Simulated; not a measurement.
Total energies of `CCCCCCCCCCCCCCCC[Si](Cl)(Cl)Cl` from the program at HF/def2-TZVP, gas phase (1 Eh = 27.2114 eV = 2625.5 kJ/mol). The reference geometry is relaxed at PBE-D4/def2-SVP.

```json
{"state": "charge 0 singlet", "geometry": "reference", "energy (Eh)": "-2292.98120"}
{"state": "charge 1 doublet", "geometry": "reference", "energy (Eh)": "-2292.59347"}
{"state": "charge -1 doublet", "geometry": "reference", "energy (Eh)": "-2292.87405"}
{"state": "free C atom (triplet)", "geometry": "–", "energy (Eh)": "-37.69248"}
{"state": "free Si atom (triplet)", "geometry": "–", "energy (Eh)": "-288.85079"}
{"state": "free Cl atom (doublet)", "geometry": "–", "energy (Eh)": "-459.47681"}
{"state": "free H atom (doublet)", "geometry": "–", "energy (Eh)": "-0.49981"}
```

Single mean-field runs in def2-TZVP are fitted with def2-universal-jkfit.

Question: Work out the vertical ionisation energy to the doublet.

Answer: E(charge 1 doublet) − E(charge 0 singlet) = -2292.59347 − (-2292.98120) = 0.38773 Eh = 10.55 eV. For comparison, −ε of the highest occupied level is 11.62 eV at this level, 1.07 eV more.

Question: Work out the vertical electron affinity, to the doublet.

Answer: E(charge 0 singlet) − E(charge -1 doublet) = -2292.98120 − (-2292.87405) = -0.10715 Eh = -2.92 eV; negative, so the extra electron isn't bound. The basis lacks diffuse functions, which makes affinities too small.

Question: Give the fundamental gap IE − EA, the Mulliken electronegativity (IE + EA)/2 and the hardness (IE − EA)/2.

Answer: From the values in Eh: IE − EA = 0.38773 − (-0.10715) = 0.49488 Eh = 13.47 eV; (IE + EA)/2 = 3.82 eV; (IE − EA)/2 = 6.73 eV. The HOMO–LUMO gap of the same run is 15.18 eV, 1.71 eV larger than the fundamental gap.

Question: What is the binding energy per atom against free atoms?

Answer: Atoms: 16 × (-37.69248) + 1 × (-288.85079) + 3 × (-459.47681) + 33 × (-0.49981) = -2286.85463 Eh. Binding: -2286.85463 − (-2292.98120) = 6.12657 Eh = 166.71 eV, or 3.15 eV for each of 53 atoms (no zero-point energy, no counterpoise term).

At HF/def2-TZVP the highest occupied level of the charge -1 doublet lies above zero (up to 1.72 eV). In Hartree–Fock with def2-TZVP the lack of diffuse functions raises the level.

Cost: 3 timed runs behind this (inputs of 53 atoms) took 4 to 9 s of wall time each, on one NVIDIA H100 GPU, with 2 threads of AMD EPYC 7R13. Launch command: `dft run in.yaml --threads 2 --pin off --events-out ev --progress --plain --max-ram 22528MiB --backend cuda --devices 0, --max-vram 18GiB`. The hosts and some GPUs were shared, and the program was a development build.
